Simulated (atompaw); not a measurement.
Building the PAW (atompaw) potential for Cl (Z = 17) (LDA (PW92), scalar-relativistic).

atompaw 4.2.0.5 input, output lines left out:

```
Cl 17
LDA-PW scalarrelativistic loggrid 1500 logderivrange -4 5 226
3 3 0 0 0 0
3 1 4
0 0 0
c
c
v
c
v
1
1.50 1.45 1.05 1.45
y
-1
n
y
-0.7
n
custom polynom2 7 10 vanderbiltortho besselshape
2 0 troulliermartins
1.50
1.50
1.50
1.50
```

All-electron outer shells of the reference configuration (LDA (PW92), scalar-relativistic, ld1.x):

```tsv
shell	level (eV)	outermost node (bohr)	outermost maximum (bohr)
3s	-32.06	0.56	1.26
3p	-19.51	0.53	1.39
```

(1) Is a potential produced?

Results:

(1) No. atompaw 4.2.0.5 stopped with "atompaw: The overlap operator has at least one negative eigenvalue!": the overlap operator built from these waves and projectors is not positive definite.

Time and hardware: the atompaw run behind this lasted 0.37 s of wall time on one thread (processor not recorded).
